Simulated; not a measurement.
Results of a calculation; reference values are marked as such.
Species: Cn. Configuration: [Rn] 5f14 6d10 7s2 (a chosen configuration; the ground configuration is not known).

Level of theory: scalar-relativistic Kohn-Sham, exchange-only r2SCAN, spin-polarised, spherical densities, finite nucleus; meta-GGA in the generalised Kohn-Sham scheme; Fermi nuclear charge, rms radius 6.07 fm (estimated from 0.836 A^(1/3) + 0.57 fm) (a radial shooting solver on a logarithmic mesh with Libxc functionals).

Energy parts (hartree):
total: -46907.7597
kinetic: 62086.2116
electron-nucleus: -125037.7642
Hartree: 16718.3454
exchange: -674.5525

Orbitals (lengths in bohr, moments of r in powers of bohr; r(max) is where P^2 peaks):
orbital  occ.  eigenvalue (hartree)      <r^4>    r(max)
1s          2             -7068.308  6.225e-08  0.005268
2s          2             -1440.381  7.571e-06   0.03428
2p          6             -1082.121  9.221e-06   0.03184
3s          2             -386.5179  0.0002696   0.09929
3p          6             -290.7402  0.0004017    0.1079
3d         10             -232.4046  0.0003254   0.08954
4s          2             -110.5135   0.005028    0.2203
4p          6             -79.46777   0.008177    0.2465
4d         10             -57.17181   0.009994    0.2494
4f         14             -36.49821   0.009122    0.2105
5s          2             -28.49747    0.07400    0.4403
5p          6             -18.26160     0.1344    0.5038
5d         10             -10.13021     0.2307    0.5536
6s          2              -5.01242      1.325    0.8746
5f         14              -2.66110     0.5782    0.6117
6p          6              -2.26564      3.490     1.063
7s          2              -0.31716      76.56     2.074
6d         10              -0.27014      24.51     1.389

The highest occupied level is 6d at -7.351 eV. The density falls to 0.001 e/bohr^3 at r = 4.30 bohr.

Time and hardware: the calculation behind this needed 0.4 s on one thread (processor not recorded).
